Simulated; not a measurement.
Reactions of FGe2H5O, SMILES `[F][GeH2][O][GeH3]`.

Program: an electronic-structure code. Geometries: PBE0-D4/def2-TZVP. ΔE: electronic, gas phase. CCSD(T)/CBS is the MP2 limit (def2-TZVPP, def2-QZVPP) plus CCSD(T) − MP2 in def2-TZVPP, frozen cores. This one scheme is used for every species. DFT in def2-TZVPP. Open shells (•) are unrestricted, without spin–orbit coupling. For Ge outer-core shells are correlated without core-valence functions, which leaves a few kJ/mol of doubt a bond. Scalar relativity is left out up to krypton. Each species was taken in one conformer, which may not be the lowest.

```csv
reaction,CCSD(T)/CBS(def2) (eV)
`[F][GeH2][O][GeH3]` + HCl → `[F][GeH2][Cl]` + `[OH][GeH3]`,?
`[F][GeH2][O][GeH3]` → `[F][GeH2]`• + `[O][GeH3]`•,5.07
`[F][GeH2][O][GeH3]` + `[CH3][AlH][SH]` → `[CH3][AlH][S][GeH3]` + `[OH][GeH2][F]`,?
`[F][GeH2][O][GeH3]` + H₂ → `[GeH3][O][GeH3]` + H–F,0.58
`[F][GeH2][O][GeH3]` + `BO` → `B[O][GeH2][F]` + `[OH][GeH3]`,0.20
`[F][GeH2][O][GeH3]` → `[OH][GeH2][F]` + `[GeH2]`,2.10
`[F][GeH2][O][GeH3]` + `N[SiH2]N` → `N[SiH](N)[GeH3]` + `[OH][GeH2][F]`,0.23
`[F][GeH2][O][GeH3]` + NH₃ → `[NH2][GeH2][F]` + `[OH][GeH3]`,0.35
```

**Question.** Fill in the missing values. (Estimate.)

**Answer.** The calculation gave: `[F][GeH2][O][GeH3]` + HCl → `[F][GeH2][Cl]` + `[OH][GeH3]`: -0.19 eV; `[F][GeH2][O][GeH3]` + `[CH3][AlH][SH]` → `[CH3][AlH][S][GeH3]` + `[OH][GeH2][F]`: -0.17 eV.

Largest T1 diagnostic: 0.015, for `[O][GeH3]`•.

Wall times of runs on species here (2 to 12 atoms): PBE0-D4/def2-TZVPP single point (19 runs), 0.05 to 6 s each; PBE0-D4/def2-TZVP vibrational analysis (17 runs), 0.15 s to 2.4 min each. They ran on 2 to 4 threads of various AMD EPYC, Arm Neoverse and Intel Xeon processors (where recorded). Some hosts were shared with other jobs. The program was a development build.
